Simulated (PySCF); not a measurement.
## [Gd(C4H4)H2]− relaxed at several levels

Computed with PySCF 2.14.0, def2-SVP on the ligands, density fitting, scalar-relativistic core potentials, no spin-orbit coupling, vacuum. Each row is relaxed at its own level from the same template. Distances are means of the shortest metal–ligand contacts, charges and spins Mulliken's. lcecp potentials hold a fixed number of 4f electrons in the core, out of states, spins and gaps.

| level | basis on the metal | point group | M–C4H4 (Å) | M–H (Å) | charge on M (e) | strongest infrared band, degenerate modes summed (cm⁻¹) | unstable modes (below −25 cm⁻¹) |
| --- | --- | --- | --- | --- | --- | --- | --- |
| TPSS | lcecp-1-SVP with ECP53 | Cs | 2.455 | 2.167 | 0.37 | – | not given |

Task: What does the calculation give for PBE0, lcecp-1-SVP with ECP53?

Result: point group: Cs, M–C4H4 (Å): 2.449, M–H (Å): 2.167, charge on M (e): 0.34, strongest infrared band, degenerate modes summed (cm⁻¹): 1151, unstable modes (below −25 cm⁻¹): 0.
```xyz
11

Gd    0.1199    0.0000   -0.5908
C     0.6974    0.7491    1.6678
C    -0.7573    0.7056    1.8250
C    -0.7573   -0.7056    1.8250
C     0.6974   -0.7491    1.6678
H     1.4433    1.4439    2.0665
H    -1.5539    1.4562    1.7620
H    -1.5539   -1.4562    1.7620
H     1.4433   -1.4439    2.0665
H     1.6691    0.0000   -2.1308
H    -1.8815    0.0000   -1.3768
```

Moved off a saddle point of the template and relaxed again: PBE0, TPSS. One start shape was tried for each, so a minimum needn't be the lowest isomer.

Cost: 5 timed runs behind this (inputs of 11 atoms) took 46 s to 3.7 min of wall time each (median 74 s), on 2 threads of Arm Neoverse V1 or Arm Neoverse V2. The hosts were shared with other jobs, which can slow a run.
